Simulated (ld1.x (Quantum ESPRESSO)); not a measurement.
PBE RRKJ dataset for thulium, scalar-relativistic all-electron reference.

| Quantity | Value |
| --- | --- |
| Element | Tm (Z = 69) |
| Generator | ld1.x (Quantum ESPRESSO) 7.5 |
| Type | norm-conserving RRKJ (Kleinman–Bylander form) |
| Functional | PBE |
| Relativity | scalar-relativistic |
| Frozen core | [Kr] 4d10 5s2 |
| Valence charge | 21 |
| Reference configuration | 4f13 5p6 5d0 6s1 6p1 |
| Partial waves | 6s (bound): rc 2.35 bohr; 5p (bound): rc 1.70 bohr; 5d (bound, empty): rc 2.00 bohr; 4f (bound): rc 0.75 bohr |
| Local potential | all-electron potential smoothed inside 0.65 bohr (lloc = -2) |
| Core correction | Bessel-smoothed model core, default radius (core density twice the valence density) |

Occupied shells without a wave of their own: 6p. They enter only through the test configuration that unscreens the potential, and ld1.x also counts them in the model core charge.

All-electron outer shells of the reference configuration (PBE, scalar-relativistic, ld1.x):

```csv
shell,level (eV),outermost node (bohr),outermost maximum (bohr)
4d,-173.14,0.24,0.50
5s,-54.98,0.59,1.10
5p,-28.49,0.63,1.26
6s,-4.75,1.49,3.25
4f,-4.64,–,0.50
5d,-1.86,0.72,2.02
6p,-1.79,1.83,4.55
```

Is a potential produced?

No. ld1.x (Quantum ESPRESSO) 7.5 stopped with "compute_chi: n is too large": the Bessel-function wave could not be built (negative determinant in compute_phi), and the routine for χ then failed on it.

The run behind this lasted 0.14 s of wall time on one thread (processor not recorded).
